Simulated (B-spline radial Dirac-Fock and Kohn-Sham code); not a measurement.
X-ray scattering factor of Cf⁹¹⁺

System: californium as Cf⁹¹⁺, [He] 2s2 2p3.

Method: configuration-average Dirac-Fock orbitals. Computed with an atomic code on a B-spline grid. f₀ is the Fourier transform of the spherical electron density, S the Waller-Hartree incoherent function, and s = sin θ/λ.

```
s (Å⁻¹)     f₀      S
      0  7.000  0.000
   0.05  7.000  0.000
    0.1  6.999  0.001
   0.15  6.998  0.003
    0.2  6.996  0.006
   0.25  6.993  0.009
    0.3  6.990  0.013
   0.35  6.987  0.018
    0.4  6.983  0.024
   0.45  6.978  0.030
    0.5  6.973  0.037
    0.6  6.961  0.053
    0.7  6.947  0.072
    0.8  6.932  0.094
    0.9  6.913  0.118
      1  6.893  0.146
    1.1  6.871  0.176
    1.2  6.847  0.208
    1.4  6.793  0.281
    1.6  6.732  0.364
    1.8  6.664  0.455
      2  6.588  0.555
    2.5  6.373  0.836
      3  6.124  1.154
    3.5  5.850  1.495
      4  5.557  1.848
      5  4.945  2.551
      6  4.339  3.197
```

f₀ starts at the number of electrons, 7. The sum of ⟨r²⟩ over the electrons is 0.01463 bohr².
